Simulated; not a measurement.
The same ligand exchange along the group Mg, Zn, Cd.

Isolated molecules relaxed with PBE0-D4/def2-TZVP; ΔE leaves out vibrations. CCSD(T)/CBS adds triple-zeta CCSD(T) − MP2 to the extrapolated MP2 energy (def2 sets, frozen cores). This one scheme is used for every species. def2 core potentials past Kr. For Cd, Mg outer-core shells are correlated without core-valence functions, which leaves a few kJ/mol of doubt a bond. Scalar relativity is left out up to krypton. Each species was taken in one conformer, which may not be the lowest.

Task: Order these by ΔE at CCSD(T)/CBS, lowest first. (Estimate.)
A. `[OH][Zn][O][SiH3]` + H₂S → `[OH][Zn][SH]` + `O[SiH3]`
B. `[OH][Cd][O][SiH3]` + H₂S → `[OH][Cd][SH]` + `O[SiH3]`
C. `[OH][Mg][O][SiH3]` + H₂S → `[OH][Mg][SH]` + `O[SiH3]`

Result: B (-16.1 kcal/mol), A (-8.9 kcal/mol), C (+6.1 kcal/mol).

Largest T1 diagnostic: 0.016, for `[OH][Zn][O][SiH3]`.

Wall-clock times of runs on species here: PBE0-D4/def2-TZVP vibrational analysis (8 runs), 2.9 to 90 s each. They ran on 2 to 4 threads of various AMD EPYC, Arm Neoverse and Intel Xeon processors (where recorded). Some shared hosts; development build.
